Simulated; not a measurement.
The numbers below are computed, except where a source is named.
Valence configurations of Md (all share [Rn]). Code: a radial shooting solver on a logarithmic mesh with Libxc functionals. Model: scalar-relativistic Kohn-Sham, PBE, spin-polarised, spherical densities, finite nucleus; open shells are filled with parallel spins first (spin-orbit coupling, left out, can overturn this in heavy ions); Fermi nuclear charge, rms radius 5.89 fm (estimated from 0.836 A^(1/3) + 0.57 fm). Energies are relative to 5f13 7s2; eigenvalues in eV for spin up.

| valence | E (eV) | moment (Bohr magnetons) | e(5f) | e(6d) | e(7p) | e(7s) |
|---|---|---|---|---|---|---|
| 5f13 7s2 | 0.000 | 1 | -5.708 | - | - | -4.094 |
| 5f14 7s1 | 0.563 | 1 | -0.636 | - | - | -3.280 |
| 5f13 7s1.5 7p0.5 | 1.539 | 2 | -6.700 | - | -1.441 | -4.927 |
| 5f12.5 6d0.5 7s2 | 2.813 | 2 | -8.443 | -1.134 | - | -4.727 |
| 5f12 6d1 7s2 | 6.425 | 3 | -10.964 | -1.748 | - | -5.168 |
| 5f11.5 6d1 7s2 7p0.5 | 11.408 | 4 | -14.815 | -3.214 | -1.778 | -6.240 |
| 5f11 6d2 7s2 | 15.905 | 5 | -15.863 | -2.878 | - | -5.814 |
| 5f11 7s1.5 7p2.5 | 23.014 | 6 | -22.531 | - | -3.568 | -9.191 |
| 5f9 6d4 7s2 | 43.765 | 9 | -25.732 | -4.995 | - | -6.685 |
| 5f9 6d2 7s1.5 7p2.5 | 55.582 | 10 | -33.049 | -10.073 | -3.784 | -10.412 |

NIST lists [Rn] 5f13 7s2 as the ground configuration; this level of theory agrees among the configurations tried. The energies are those of spherical high-spin densities, not of single terms.

Time and hardware: 10 timed runs behind this needed 0.35 to 0.91 s of wall time each (median 0.37 s), on one thread (processor not recorded).
